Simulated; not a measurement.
A nudged elastic band was laid between two geometries of ClH + ClH3SiZn (8 atoms, charge 0, multiplicity 1).

These are results of RKS B3LYP-D4/def2-SVP, not measurements.

| Item | Value |
| --- | --- |
| movable images | 5 |
| climbing image | yes |
| spring | 5.0 eV/Å² |
| optimiser | quadratic models (default) |
| start path | through a guess of the saddle point |
| force threshold | 0.05 eV/Å |
| iteration limit | 60 |
| end points | relaxed |

Initial state:

```xyz
8
Properties=species:S:1:pos:R:3
Zn -0.258 -1.375 -0.401
Si 0.940 0.154 0.936
Cl -1.218 -2.947 -1.488
H -1.173 1.768 -1.164
Cl -1.884 0.777 -1.595
H 2.274 -0.334 1.397
H 1.170 1.422 0.167
H 0.149 0.535 2.148
```

Final state:

```xyz
8
Properties=species:S:1:pos:R:3
Zn -1.381 -0.835 -1.254
Si 0.903 0.540 0.815
Cl -1.018 -2.871 -1.709
H 0.398 -0.638 0.020
Cl -2.101 1.158 -1.049
H 2.136 0.082 1.513
H 1.207 1.643 -0.130
H -0.145 0.921 1.795
```

Which bonds break or form, and what moves?

Bonds broken: Zn1–Si2, H4–Cl5. Bonds formed: Si2–H4. ClH + ClH3SiZn becomes Cl2Zn + H4Si.

What energy profile does the band end with?

The forces met the threshold. The highest image is number 3 of 0 to 6, 82.7 kJ/mol above the first end and 169.4 kJ/mol above the last; the last end lies 86.7 kJ/mol below the first. Neighbouring images differ by up to 1.7 eV, so the band resolves the path poorly. A vibrational analysis at the climbing image gives one clearly imaginary mode, 980i cm⁻¹: a first-order saddle point. The orbitals stay closed-shell, which can raise the energy where a bond breaks towards radicals; this wasn't checked here.

```json
{"image": "0", "path coordinate (Å)": "0.00", "energy (kJ/mol)": "0.0", "Zn1–Si2 (Å)": "2.36", "H4–Cl5 (Å)": "1.29", "Si2–H4 (Å)": "3.39"}
{"image": "1", "path coordinate (Å)": "0.87", "energy (kJ/mol)": "0.2", "Zn1–Si2 (Å)": "2.36", "H4–Cl5 (Å)": "1.29", "Si2–H4 (Å)": "3.28"}
{"image": "2", "path coordinate (Å)": "1.75", "energy (kJ/mol)": "17.7", "Zn1–Si2 (Å)": "2.38", "H4–Cl5 (Å)": "1.31", "Si2–H4 (Å)": "2.55"}
{"image": "3", "path coordinate (Å)": "2.62", "energy (kJ/mol)": "82.7", "Zn1–Si2 (Å)": "2.56", "H4–Cl5 (Å)": "1.62", "Si2–H4 (Å)": "1.92"}
{"image": "4", "path coordinate (Å)": "4.26", "energy (kJ/mol)": "-83.4", "Zn1–Si2 (Å)": "3.46", "H4–Cl5 (Å)": "3.00", "Si2–H4 (Å)": "1.50"}
{"image": "5", "path coordinate (Å)": "5.90", "energy (kJ/mol)": "-84.0", "Zn1–Si2 (Å)": "3.30", "H4–Cl5 (Å)": "3.19", "Si2–H4 (Å)": "1.50"}
{"image": "6", "path coordinate (Å)": "7.54", "energy (kJ/mol)": "-86.7", "Zn1–Si2 (Å)": "3.37", "H4–Cl5 (Å)": "3.26", "Si2–H4 (Å)": "1.51"}
```

What is the geometry of the highest image?


```xyz
8
Properties=species:S:1:pos:R:3:forces:R:3
Zn -0.768 -0.988 -0.689 0.00 0.00 0.00
Si 0.753 0.449 0.783 0.00 0.01 0.01
Cl -1.302 -3.038 -0.868 0.00 0.00 0.00
H -0.437 0.767 -0.696 -0.01 0.00 0.00
Cl -1.472 0.954 -1.927 0.01 0.00 0.00
H 2.073 -0.215 0.589 0.00 0.00 -0.01
H 0.939 1.925 0.667 0.00 0.00 0.00
H 0.214 0.144 2.140 0.00 0.00 0.00
```

The run took 4.8 min on 2 threads of Arm Neoverse V2 (shared host), peak memory 0.25 GiB.
